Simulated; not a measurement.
Molecular dynamics of GeH₂

input.yaml

```yaml
crystal:
  periodic: [false, false, false]
  atoms:
    - { symbol: Ge, position_ang: [-0.573045, 0.407262, -0.26504] }
    - { symbol: H, position_ang: [0.787856, 0.748886, 0.512203] }
    - { symbol: H, position_ang: [-0.214811, -1.156138, -0.247173] }
basis:
  gaussian: { orbitals: def2-SVP }
hamiltonian:
  xc: b3lyp
md:
  timestep: 0.5
  n_steps: 300
  ensemble: nvt_langevin
  temperature: 1000.0
  initial_velocities: maxwell_boltzmann
  seed: 351012
  friction: 0.05
scf:
  lower_state_search: "off"
```

Run as:

```bash
$ dft run input.yaml --threads 1 --pin off --max-ram 2048MiB --backend cpu --events-out ev --progress --plain --runs-dir out
```

It starts from a relaxed structure.

Output, in part (one step line in 4, the closing report, with atoms numbered from 0):

```
md step     0: t =     0.00 fs  T =   666.7 K  F+E_penalty+E_count = -56543.42178364 eV  E_kin = 0.258520 eV  (12 SCF iters)
md step     4: t =     2.00 fs  T =   772.6 K  F+E_penalty+E_count = -56543.38949458 eV  E_kin = 0.299616 eV  (18 SCF iters)
md step     8: t =     4.00 fs  T =   411.8 K  F+E_penalty+E_count = -56543.35281767 eV  E_kin = 0.159691 eV  (18 SCF iters)
md step    12: t =     6.00 fs  T =   930.4 K  F+E_penalty+E_count = -56543.29450609 eV  E_kin = 0.360795 eV  (18 SCF iters)
md step    16: t =     8.00 fs  T =   742.8 K  F+E_penalty+E_count = -56543.19313993 eV  E_kin = 0.288051 eV  (14 SCF iters)
md step    20: t =    10.00 fs  T =   553.3 K  F+E_penalty+E_count = -56543.17062502 eV  E_kin = 0.214543 eV  (12 SCF iters)
md step    24: t =    12.00 fs  T =   717.1 K  F+E_penalty+E_count = -56543.22890550 eV  E_kin = 0.278088 eV  (18 SCF iters)
md step    28: t =    14.00 fs  T =   842.3 K  F+E_penalty+E_count = -56543.23222554 eV  E_kin = 0.326616 eV  (18 SCF iters)
md step    32: t =    16.00 fs  T =   733.9 K  F+E_penalty+E_count = -56543.11517178 eV  E_kin = 0.284574 eV  (18 SCF iters)
md step    36: t =    18.00 fs  T =  1807.3 K  F+E_penalty+E_count = -56543.30046660 eV  E_kin = 0.700846 eV  (18 SCF iters)
md step    40: t =    20.00 fs  T =  2008.9 K  F+E_penalty+E_count = -56543.41510042 eV  E_kin = 0.779015 eV  (18 SCF iters)
md step    44: t =    22.00 fs  T =  1718.5 K  F+E_penalty+E_count = -56543.26971432 eV  E_kin = 0.666386 eV  (18 SCF iters)
md step    48: t =    24.00 fs  T =  1185.4 K  F+E_penalty+E_count = -56543.07346806 eV  E_kin = 0.459664 eV  (18 SCF iters)
md step    52: t =    26.00 fs  T =  1061.5 K  F+E_penalty+E_count = -56543.06147844 eV  E_kin = 0.411624 eV  (19 SCF iters)
md step    56: t =    28.00 fs  T =  1253.3 K  F+E_penalty+E_count = -56543.17601794 eV  E_kin = 0.486006 eV  (18 SCF iters)
md step    60: t =    30.00 fs  T =  1413.1 K  F+E_penalty+E_count = -56543.33446034 eV  E_kin = 0.547987 eV  (18 SCF iters)
md step    64: t =    32.00 fs  T =   934.9 K  F+E_penalty+E_count = -56543.37847131 eV  E_kin = 0.362547 eV  (18 SCF iters)
md step    68: t =    34.00 fs  T =  1445.8 K  F+E_penalty+E_count = -56543.32975139 eV  E_kin = 0.560661 eV  (18 SCF iters)
md step    72: t =    36.00 fs  T =  1167.9 K  F+E_penalty+E_count = -56543.27293086 eV  E_kin = 0.452869 eV  (18 SCF iters)
md step    76: t =    38.00 fs  T =  1423.8 K  F+E_penalty+E_count = -56543.26223837 eV  E_kin = 0.552128 eV  (18 SCF iters)
md step    80: t =    40.00 fs  T =   958.7 K  F+E_penalty+E_count = -56543.20236357 eV  E_kin = 0.371758 eV  (18 SCF iters)
md step    84: t =    42.00 fs  T =   926.7 K  F+E_penalty+E_count = -56543.09438046 eV  E_kin = 0.359367 eV  (18 SCF iters)
md step    88: t =    44.00 fs  T =  1099.0 K  F+E_penalty+E_count = -56543.03520267 eV  E_kin = 0.426166 eV  (18 SCF iters)
md step    92: t =    46.00 fs  T =   969.7 K  F+E_penalty+E_count = -56543.06126285 eV  E_kin = 0.376016 eV  (13 SCF iters)
md step    96: t =    48.00 fs  T =  1846.8 K  F+E_penalty+E_count = -56543.23412699 eV  E_kin = 0.716164 eV  (18 SCF iters)
md step   100: t =    50.00 fs  T =  2105.4 K  F+E_penalty+E_count = -56543.38399368 eV  E_kin = 0.816433 eV  (18 SCF iters)
md step   104: t =    52.00 fs  T =  1452.1 K  F+E_penalty+E_count = -56543.35674598 eV  E_kin = 0.563107 eV  (18 SCF iters)
md step   108: t =    54.00 fs  T =   703.8 K  F+E_penalty+E_count = -56543.18600566 eV  E_kin = 0.272936 eV  (13 SCF iters)
md step   112: t =    56.00 fs  T =   789.5 K  F+E_penalty+E_count = -56543.26165429 eV  E_kin = 0.306171 eV  (18 SCF iters)
md step   116: t =    58.00 fs  T =   666.0 K  F+E_penalty+E_count = -56543.26614227 eV  E_kin = 0.258262 eV  (18 SCF iters)
md step   120: t =    60.00 fs  T =   603.8 K  F+E_penalty+E_count = -56543.17601482 eV  E_kin = 0.234142 eV  (18 SCF iters)
md step   124: t =    62.00 fs  T =   353.4 K  F+E_penalty+E_count = -56543.16657578 eV  E_kin = 0.137050 eV  (13 SCF iters)
md step   128: t =    64.00 fs  T =   738.7 K  F+E_penalty+E_count = -56543.29185019 eV  E_kin = 0.286454 eV  (18 SCF iters)
md step   132: t =    66.00 fs  T =   683.4 K  F+E_penalty+E_count = -56543.37621416 eV  E_kin = 0.264996 eV  (17 SCF iters)
md step   136: t =    68.00 fs  T =   737.9 K  F+E_penalty+E_count = -56543.38865298 eV  E_kin = 0.286157 eV  (18 SCF iters)
md step   140: t =    70.00 fs  T =  1266.3 K  F+E_penalty+E_count = -56543.39385111 eV  E_kin = 0.491043 eV  (18 SCF iters)
md step   144: t =    72.00 fs  T =   804.4 K  F+E_penalty+E_count = -56543.34055114 eV  E_kin = 0.311924 eV  (18 SCF iters)
md step   148: t =    74.00 fs  T =   455.4 K  F+E_penalty+E_count = -56543.26267711 eV  E_kin = 0.176602 eV  (18 SCF iters)
md step   152: t =    76.00 fs  T =   631.7 K  F+E_penalty+E_count = -56543.20394423 eV  E_kin = 0.244961 eV  (18 SCF iters)
md step   156: t =    78.00 fs  T =   527.4 K  F+E_penalty+E_count = -56543.19993253 eV  E_kin = 0.204512 eV  (18 SCF iters)
md step   160: t =    80.00 fs  T =   392.7 K  F+E_penalty+E_count = -56543.24387718 eV  E_kin = 0.152279 eV  (18 SCF iters)
md step   164: t =    82.00 fs  T =   892.1 K  F+E_penalty+E_count = -56543.27138223 eV  E_kin = 0.345939 eV  (18 SCF iters)
md step   168: t =    84.00 fs  T =  1260.8 K  F+E_penalty+E_count = -56543.30428094 eV  E_kin = 0.488931 eV  (18 SCF iters)
md step   172: t =    86.00 fs  T =  1266.3 K  F+E_penalty+E_count = -56543.28701524 eV  E_kin = 0.491049 eV  (18 SCF iters)
md step   176: t =    88.00 fs  T =   924.7 K  F+E_penalty+E_count = -56543.24923523 eV  E_kin = 0.358567 eV  (13 SCF iters)
md step   180: t =    90.00 fs  T =  1000.5 K  F+E_penalty+E_count = -56543.30799278 eV  E_kin = 0.387982 eV  (18 SCF iters)
md step   184: t =    92.00 fs  T =  1239.8 K  F+E_penalty+E_count = -56543.39729697 eV  E_kin = 0.480763 eV  (18 SCF iters)
md step   188: t =    94.00 fs  T =   825.1 K  F+E_penalty+E_count = -56543.38080905 eV  E_kin = 0.319967 eV  (18 SCF iters)
md step   192: t =    96.00 fs  T =   587.2 K  F+E_penalty+E_count = -56543.36218411 eV  E_kin = 0.227709 eV  (13 SCF iters)
md step   196: t =    98.00 fs  T =   839.4 K  F+E_penalty+E_count = -56543.38728549 eV  E_kin = 0.325521 eV  (18 SCF iters)
md step   200: t =   100.00 fs  T =   670.8 K  F+E_penalty+E_count = -56543.40730851 eV  E_kin = 0.260118 eV  (18 SCF iters)
md step   204: t =   102.00 fs  T =   427.0 K  F+E_penalty+E_count = -56543.33717443 eV  E_kin = 0.165579 eV  (18 SCF iters)
md step   208: t =   104.00 fs  T =   362.9 K  F+E_penalty+E_count = -56543.28074809 eV  E_kin = 0.140711 eV  (13 SCF iters)
md step   212: t =   106.00 fs  T =   644.2 K  F+E_penalty+E_count = -56543.26806409 eV  E_kin = 0.249813 eV  (18 SCF iters)
md step   216: t =   108.00 fs  T =   847.5 K  F+E_penalty+E_count = -56543.26322345 eV  E_kin = 0.328649 eV  (18 SCF iters)
md step   220: t =   110.00 fs  T =   822.8 K  F+E_penalty+E_count = -56543.22781877 eV  E_kin = 0.319075 eV  (18 SCF iters)
md step   224: t =   112.00 fs  T =   902.0 K  F+E_penalty+E_count = -56543.23266874 eV  E_kin = 0.349759 eV  (18 SCF iters)
md step   228: t =   114.00 fs  T =   935.7 K  F+E_penalty+E_count = -56543.29630234 eV  E_kin = 0.362831 eV  (18 SCF iters)
md step   232: t =   116.00 fs  T =   642.9 K  F+E_penalty+E_count = -56543.33078363 eV  E_kin = 0.249285 eV  (18 SCF iters)
md step   236: t =   118.00 fs  T =   537.6 K  F+E_penalty+E_count = -56543.28287671 eV  E_kin = 0.208485 eV  (18 SCF iters)
md step   240: t =   120.00 fs  T =   681.3 K  F+E_penalty+E_count = -56543.25892726 eV  E_kin = 0.264181 eV  (18 SCF iters)
md step   244: t =   122.00 fs  T =   719.2 K  F+E_penalty+E_count = -56543.29644160 eV  E_kin = 0.278909 eV  (13 SCF iters)
md step   248: t =   124.00 fs  T =  1015.5 K  F+E_penalty+E_count = -56543.39928073 eV  E_kin = 0.393779 eV  (17 SCF iters)
md step   252: t =   126.00 fs  T =   891.3 K  F+E_penalty+E_count = -56543.40191635 eV  E_kin = 0.345635 eV  (18 SCF iters)
md step   256: t =   128.00 fs  T =   946.3 K  F+E_penalty+E_count = -56543.35225987 eV  E_kin = 0.366951 eV  (18 SCF iters)
md step   260: t =   130.00 fs  T =  1023.0 K  F+E_penalty+E_count = -56543.34536611 eV  E_kin = 0.396718 eV  (18 SCF iters)
md step   264: t =   132.00 fs  T =  1287.0 K  F+E_penalty+E_count = -56543.33512861 eV  E_kin = 0.499082 eV  (18 SCF iters)
md step   268: t =   134.00 fs  T =  1111.9 K  F+E_penalty+E_count = -56543.34325705 eV  E_kin = 0.431167 eV  (18 SCF iters)
md step   272: t =   136.00 fs  T =  1304.1 K  F+E_penalty+E_count = -56543.34878360 eV  E_kin = 0.505699 eV  (18 SCF iters)
md step   276: t =   138.00 fs  T =  1289.8 K  F+E_penalty+E_count = -56543.32876481 eV  E_kin = 0.500139 eV  (18 SCF iters)
md step   280: t =   140.00 fs  T =   958.0 K  F+E_penalty+E_count = -56543.33572948 eV  E_kin = 0.371508 eV  (18 SCF iters)
md step   284: t =   142.00 fs  T =   443.3 K  F+E_penalty+E_count = -56543.36875736 eV  E_kin = 0.171908 eV  (18 SCF iters)
md step   288: t =   144.00 fs  T =   583.5 K  F+E_penalty+E_count = -56543.39704144 eV  E_kin = 0.226268 eV  (18 SCF iters)
md step   292: t =   146.00 fs  T =   751.4 K  F+E_penalty+E_count = -56543.40370443 eV  E_kin = 0.291360 eV  (18 SCF iters)
md step   296: t =   148.00 fs  T =   711.4 K  F+E_penalty+E_count = -56543.39302918 eV  E_kin = 0.275852 eV  (18 SCF iters)
md step   300: t =   150.00 fs  T =   873.1 K  F+E_penalty+E_count = -56543.36514583 eV  E_kin = 0.338577 eV  (18 SCF iters)
Total energy: -56543.36533007 eV, -2077.9303494103 hartree
Atom 0 at    -0.921784     0.433473    -0.421580 Å, force    -0.131433     0.254113     0.063165 eV/Å
Atom 1 at    -1.900740     0.002975     0.821627 Å, force     0.399492    -0.231448    -0.371912 eV/Å
Atom 2 at    -0.232190    -0.995051    -0.721309 Å, force    -0.268059    -0.022665     0.308747 eV/Å
Dipole moment:     0.007791    -0.001676    -0.008197 e Å
```

All steps were run. The mean temperature of the second half is 18 % below the set value. A run of 0.15 ps of so small a system gives no equilibrium averages.

The same pairs are bonded in the first frame and the last. Pairs count as bonded within 1.25 times the sum of covalent radii (0.12 Å more for H–H).

Last frame:

```xyz
3
Properties=species:S:1:pos:R:3
Ge -0.922 0.433 -0.422
H -1.901 0.003 0.822
H -0.232 -0.995 -0.721
```

The run took 2.4 min on 1 thread of Arm Neoverse V1, on a shared host, peak memory 0.08 GiB.
